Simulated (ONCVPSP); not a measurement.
plutonium: excitation energies, all-electron against ONCV

Pu, optimised norm-conserving Vanderbilt (ONCV), made with ONCVPSP 4.0.1 (PBEsol, scalar-relativistic). Core [Xe] 4f14 5d10, reference 5f5.5 6s2 6p6 6d0.5 7s2. Waves: 6s+7s: rc 2.35 bohr, ncon 4, nbas 8, qcut 4.7 1/bohr, 2 projectors; 6p: rc 1.80 bohr, ncon 4, nbas 7, qcut 4.9 1/bohr, 3 projectors, debl 3.6 Ha; 6d: rc 4.00 bohr, ncon 4, nbas 9, qcut 3.4 1/bohr, 2 projectors, debl 0.6 Ha; 5f: rc 1.60 bohr, ncon 3, nbas 7, qcut 10.2 1/bohr, 2 projectors, debl 0.9 Ha. Local part: polynomial inside 1.10 bohr (lpopt 5, dvloc0 0 Ha). Core correction: Teter function, fcfact 2.5, rcfact 1.1.

Energies are relative to the spin-unpolarised reference configuration 5f5.5 6s2 6p6 6d0.5 7s2; without spin polarisation the order of configurations can differ from experiment.

```
valence configuration  charge  ΔE all-electron (eV)  error AE − PS (meV)
  5f6 6s2 6p6 6d0 7s2       0                -0.622                  -32
  5f6 6s2 6p6 6d0 7s1      +1                 5.734                  -31
  5f6 6s2 6p6 6d0 7s0      +2                17.384                  -27
```

(1) What are ΔE and the potential's error for 5f6 6s1 6p6 6d0 7s2?

Levels in the configuration 5f6 6s1 6p6 6d0 7s2:

```
level  all-electron (eV)  pseudo (eV)
   5f            -12.559      -12.727
   6s            -59.714      -59.819
   6p            -32.349      -32.308
   7s            -10.320      -10.315
```

Note: ghosts flagged at negative energy: s at -227.2 eV, d at -33.1 eV; GHOST(+) flagged for p at 123.2 eV. A true bound ghost makes a file unfit for plane-wave use.

Answers

(1) ΔE = 53.537 eV all-electron; the error (AE − PS) is -74 meV.

Run time: the ONCVPSP run behind this took 9.2 s on one thread (processor not recorded).
